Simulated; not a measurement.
Species: U. Configuration: [Rn] 5f0.5 6d1.5 7s2 7p2 (fractional occupations, a model configuration). All-electron calculation, scalar-relativistic Kohn-Sham, PBE, spin-polarised, spherical densities, finite nucleus; open shells are filled with parallel spins first (spin-orbit coupling, left out, can overturn this in heavy ions); Fermi nuclear charge, rms radius 5.8571 fm. Program: a radial shooting solver on a logarithmic mesh with Libxc functionals.

Radial electron density D(r) = 4 pi r^2 rho(r):

```
   r/bohr * D(r) (the largest magnitude, 176, reaches the edge; | marks zero)
0.0005464 |  *
0.0007585 |    *
 0.001045 |      *
  0.00145 |          *
 0.001997 |               *
 0.002772 |                     *
 0.003817 |                             *
 0.005299 |                                    *
 0.007298 |                                        *
  0.01013 |                                        *
  0.01395 |                                     *
  0.01937 |                                    *
  0.02667 |                                           *
  0.03702 |                                                      *
  0.05099 |                                                     *
  0.07078 |                                            *
  0.09747 |                                                 *
   0.1353 |                                                   *
   0.1863 |                                  *
   0.2587 |                                    *
   0.3562 |                                *
   0.4945 |               *
    0.681 |           *
   0.9453 |      *
    1.302 |   *
    1.807 | *
    2.489 |*
    3.455 |*
    4.758 *
    6.605 *
    9.096 *
    12.63 *
```

D(r) has 4 maxima, at r = 0.00856, 0.0424, 0.118, 0.292 bohr, and minima at 0.0173, 0.0749, 0.208 bohr, inside which lie 1.84, 10.86, 30.06 electrons.

Timing: the run behind this took 0.47 s (wall time) on one thread (processor not recorded).
